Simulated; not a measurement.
Ca V, 16 electrons, occupied as [He] 2s2 2p5.5 3s2 3p4 4p0.5 (fractional occupations, a model configuration). All-electron calculation, scalar-relativistic Kohn-Sham, exchange-only r2SCAN, spin-polarised, spherical densities, finite nucleus; open shells are filled with parallel spins first; meta-GGA in the generalised Kohn-Sham scheme; Fermi nuclear charge, rms radius 3.4776 fm. Program: a radial shooting solver on a logarithmic mesh with Libxc functionals.

X-ray form factor f0, the Fourier transform of the density (f0(0) = 16):

sin(theta)/lambda (1/angstrom),f0 (electrons)
0.05,15.751
0.1,15.081
0.15,14.164
0.2,13.149
0.25,12.125
0.3,11.136
0.4,9.391
0.5,8.073
0.6,7.157
0.8,5.973
1,5.021
1.25,3.908
1.5,2.992
2,1.902

Run time: the calculation behind this took 0.11 s of wall time on one thread (processor not recorded).
